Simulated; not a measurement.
Reactions of `O[SiH2][SiH2]F`.

Gas-phase electronic energies from the program, PBE0-D4/def2-TZVP geometries. CCSD(T)/CBS is the MP2 limit (def2-TZVPP, def2-QZVPP) plus CCSD(T) − MP2 in def2-TZVPP, frozen cores. Small cases extrapolate CCSD(T) itself. DFT in def2-TZVPP. Scalar relativity is left out up to krypton. One conformer a species, not always the lowest.

```
                                                                 reaction  CCSD(T)/CBS(def2) (eV)
        `O[SiH2][SiH2]F` + `O[CH2][ZnH]` → `OC[SiH2][SiH2]O` + `[F][ZnH]`                       ?
                      `O[SiH2][SiH2]F` + `C=N` → `C=N[SiH2]F` + `O[SiH3]`                   -0.71
                                 `O[SiH2][SiH2]F` → `O[SiH2]F` + `[SiH2]`                    1.98
                            `O[SiH2][SiH2]F` + H₂ → `F[SiH2][SiH3]` + H₂O                    0.56
                          `O[SiH2][SiH2]F` + H–F → `F[SiH2][SiH2]F` + H₂O                       ?
                         `O[SiH2][SiH2]F` + HCl → `F[SiH2][SiH2]Cl` + H₂O                   -0.17
        `O[SiH2][SiH2]F` + `CN[SiH2]F` → `CN([SiH2]O)[SiH2]F` + `F[SiH3]`                   -0.95
`O[SiH2][SiH2]F` + `F[SiH2]P[SiH3]` → `O[SiH2]P[SiH3]` + `F[SiH2][SiH2]F`                       ?
          `O[SiH2][SiH2]F` + `CN[SiH3]` → `CN([SiH3])[SiH2]F` + `O[SiH3]`                   -1.02
                        `O[SiH2][SiH2]F` + `BO` → `OB[SiH2][SiH2]F` + H₂O                    0.88
```

(1) Fill in the missing values. (An estimate is asked.)

Largest T1 diagnostic: 0.018, for `[F][ZnH]`.

Extrapolated directly: `O[SiH2][SiH2]F` + H–F → `F[SiH2][SiH2]F` + H₂O; `O[SiH2][SiH2]F` + HCl → `F[SiH2][SiH2]Cl` + H₂O.

Answers

(1) The program gave: `O[SiH2][SiH2]F` + `O[CH2][ZnH]` → `OC[SiH2][SiH2]O` + `[F][ZnH]`: +0.06 eV; `O[SiH2][SiH2]F` + H–F → `F[SiH2][SiH2]F` + H₂O: -0.42 eV; `O[SiH2][SiH2]F` + `F[SiH2]P[SiH3]` → `O[SiH2]P[SiH3]` + `F[SiH2][SiH2]F`: -0.02 eV.

Wall-clock times of runs on species here (2 to 14 atoms): PBE0-D4/def2-TZVPP single point (25 runs), 0.05 to 6.5 s each on 2 to 4 threads, plus one NVIDIA H100 GPU for one of the runs; PBE0-D4/def2-TZVP vibrational analysis (19 runs), 0.15 s to 3.7 min each on 2 to 4 threads, plus one NVIDIA H100 GPU for one of the runs. They ran on various AMD EPYC, Arm Neoverse and Intel Xeon processors (where recorded). Some hosts and some GPUs were shared, so the times are rough. The program was a development build.
